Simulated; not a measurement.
Two isomers of C2H8N2Si: A = `NC(N)=C[SiH3]`, B = `C=N[SiH2]NC`.

Calculated with an electronic-structure code (gas phase, PBE0-D4/def2-TZVP geometries, no zero-point term in ΔE). CBS: MP2 limit from def2 TZ/QZ plus the TZ coupled-cluster correction, frozen cores. DFT in def2-TZVPP. B3LYP here is the variant with VWN-RPA as its local correlation; programs differ in this. Each species was taken in one conformer, which may not be the lowest.

A:

Z-matrix (Å, degrees):
```
Si
C 1 1.828
H 1 1.492 2 113.8
H 1 1.491 2 112.0 3 -120.7
H 1 1.496 2 110.3 3 119.4
C 2 1.354 1 126.6 3 -108.7
H 2 1.087 1 117.6 3 71.7
N 6 1.382 2 125.1 1 9.2
N 6 1.384 2 123.4 1 -170.7
H 8 1.009 6 113.9 2 -139.9
H 8 1.008 6 114.3 2 -8.8
H 9 1.009 6 114.4 2 -139.9
H 9 1.007 6 114.2 2 -8.1
```

B:

```xyz
13

C     2.181   -0.576   -1.012
N     1.701   -0.272    0.110
Si    0.464    0.953    0.305
N    -0.984    0.361    0.981
C    -1.889   -0.525    0.280
H     2.948   -1.355   -1.101
H     1.880   -0.100   -1.962
H     0.144    1.520   -1.041
H     1.017    1.970    1.232
H    -1.041    0.287    1.985
H    -1.856   -0.305   -0.790
H    -1.644   -1.587    0.405
H    -2.921   -0.371    0.608
```

(1) Which isomer does CCSD(T)/CBS put lower? Give the gap. (An estimate is asked.)

(2) Give E(B) − E(A) in kcal/mol with CCSD(T)/def2-TZVPP, PBE0-D4, B2PLYP, HF/def2-TZVPP, B3LYP, MP2/def2-TZVPP, CCSD/def2-TZVPP. (Estimate.)

Largest T1 diagnostic: 0.012.

Results:

(1) The calculation gave: B, by 13.4 kcal/mol.

(2) The program gave: CCSD(T)/def2-TZVPP -13.8, PBE0-D4 -7.6, B2PLYP -13.2, HF/def2-TZVPP -17.2, B3LYP -12.4, MP2/def2-TZVPP -13.1, CCSD/def2-TZVPP -14.6. None reverses the order clearly.

In def2-TZVPP, CCSD(T) changes the Hartree–Fock value by +3.4 kcal/mol (the triples alone add +0.7 kcal/mol) and MP2 changes it by +4.1 kcal/mol.

Wall times of runs on species here (13 atoms): PBE0-D4/def2-TZVPP single point (2 runs), 2.6 to 3.3 s each; PBE0-D4/def2-TZVP relaxation (2 runs), 37 to 41 s each; CCSD(T)/def2-TZVPP single point (2 runs), 3.1 to 4.1 min each. They ran on 4 threads of Arm Neoverse V1 or Arm Neoverse V2. The hosts were shared with other jobs. The program was a development build.
